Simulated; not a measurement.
Reactions of CH7FNPSi, SMILES `FC[SiH2]NP`.

Gas-phase electronic energies from the program, PBE0-D4/def2-TZVP geometries. CBS: MP2 limit from def2 TZ/QZ plus the TZ coupled-cluster correction, frozen cores. This one scheme is used for every species. Functionals use def2-TZVPP. B3LYP here is the variant with VWN-RPA as its local correlation; programs differ in this. One conformer a species, not always the lowest.

| reaction | CCSD(T)/CBS(def2) (eV) |
| --- | --- |
| `FC[SiH2]NP` + `N=C(F)F` → `FC(F)=NP` + `N[SiH2]CF` | 0.09 |
| `FC[SiH2]NP` + `NB(N)O` → `NB(O)NCF` + `[SiH3]NP` | 0.12 |
| `FC[SiH2]NP` + `NBO` → `NBOCF` + `[SiH3]NP` | 0.32 |
| `FC[SiH2]NP` → `C[Si](N)(F)P` | ? |

Question: Fill in the missing values. (Estimate.)

Answer: The calculation gave: `FC[SiH2]NP` → `C[Si](N)(F)P`: -3.34 eV.

Largest T1 diagnostic: 0.014, for `FC(F)=NP`.

Wall-clock times of runs on species here: PBE0-D4/def2-TZVP vibrational analysis (8 runs), 53 s to 2.3 min each. They ran on 2 to 4 threads of various Arm Neoverse and Intel Xeon processors (where recorded). Some shared hosts; development build.
